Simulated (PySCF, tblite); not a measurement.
Isomers of C5H14GaN. Method: GFN2-xTB as coded in tblite; computed harmonic values from a numerical Hessian at the method's own geometry, unscaled. This tight-binding method is rough: wavenumbers can miss measured ones by several per cent, in bad cases by 10 to 20. Modes of hydrogen on gallium can be 10 to 20 % off. One conformer each.

Electronic energies: PBE0-D3(BJ)/def2-SVP at its own geometries (PySCF, gas phase).

| SMILES | electronic energy, lowest = 0 (kJ/mol) |
| --- | --- |
| C=CC[N+](C)(C)[GaH3-] | 120.1 |
| C[N+](C)([GaH3-])C1CC1 | 119.2 |
| C[N+]1(C)CC[CH2][GaH2-]1 | 0.0 |
| CC/C=[C](\C)[GaH2-][NH3+] | 31.5 |
| C=CC[C@@H](C)[GaH2-][NH3+] | 53.7 |
| CC[C@@H]1C[C@H]1[GaH2-][NH3+] | 31.8 |

Problem. How do GFN2-xTB zero-point energies change the relative energies?

Solution. 
| SMILES | ZPE (kJ/mol) | of it from modes above 1550 cm⁻¹ | electronic (kJ/mol) | with ZPE, lowest = 0 (kJ/mol) | lowest mode (cm⁻¹) | rings |
| --- | --- | --- | --- | --- | --- | --- |
| C[N+]1(C)CC[CH2][GaH2-]1 | 462.0 | 231.4 | 0.0 | 0.0 | 56 | 1 |
| CC/C=[C](\C)[GaH2-][NH3+] | 449.0 | 250.4 | 31.5 | 18.5 | 14 | 0 |
| CC[C@@H]1C[C@H]1[GaH2-][NH3+] | 454.4 | 241.4 | 31.8 | 24.1 | 49 | 1 |
| C=CC[C@@H](C)[GaH2-][NH3+] | 448.4 | 250.4 | 53.7 | 40.1 | 17 | 0 |
| C[N+](C)([GaH3-])C1CC1 | 451.9 | 228.6 | 119.2 | 109.2 | 108 | 1 |
| C=CC[N+](C)(C)[GaH3-] | 447.6 | 229.2 | 120.1 | 105.7 | 46 | 0 |

The zero-point energies span 14.4 kJ/mol, from `C=CC[N+](C)(C)[GaH3-]` to `C[N+]1(C)CC[CH2][GaH2-]1`. The lowest isomer stays, but the order above it changes.

Problem. And how do the electronic energies of GFN2-xTB itself compare?

Solution. `C[N+]1(C)CC[CH2][GaH2-]1` 0.0; `CC/C=[C](\C)[GaH2-][NH3+]` 125.2; `CC[C@@H]1C[C@H]1[GaH2-][NH3+]` 107.0; `C=CC[C@@H](C)[GaH2-][NH3+]` 141.8; `C[N+](C)([GaH3-])C1CC1` 29.9; `C=CC[N+](C)(C)[GaH3-]` 65.9 kJ/mol, lowest = 0. Against the energies above, taken from the same isomer `C[N+]1(C)CC[CH2][GaH2-]1`, the largest difference is 93.7 kJ/mol. The two levels were optimised apart and needn't hold the same conformer.

Problem. What do entropy and thermal enthalpy add at 298.15 K and 1 bar (rigid rotor, harmonic oscillator, one conformer each)?

Solution. 
```tsv
SMILES	point group	symmetry number	S (J/(mol K))	H − H(0) (kJ/mol)	ZPE + H − H(0) − TS (kJ/mol)
C[N+]1(C)CC[CH2][GaH2-]1	C1	1	397.1	28.09	371.7
CC[C@@H]1C[C@H]1[GaH2-][NH3+]	C1	1	444.9	33.16	354.9
C[N+](C)([GaH3-])C1CC1	C1	1	400.0	28.74	361.4
C=CC[N+](C)(C)[GaH3-]	C1	1	427.8	31.32	351.3
```

Not tabulated: `CC/C=[C](\C)[GaH2-][NH3+]` (lowest mode only 14 cm⁻¹); `C=CC[C@@H](C)[GaH2-][NH3+]` (lowest mode only 17 cm⁻¹).

Wall times with 21 atoms in the input, where recorded: PBE0-D3(BJ)/def2-SVP geometry optimisation in PySCF (6 runs), 4.6 to 8.5 min each. They ran on one thread of various AMD EPYC, Arm Neoverse and Intel Xeon processors (where recorded). The times give a sense of scale. Some hosts were shared, so the times are rough.
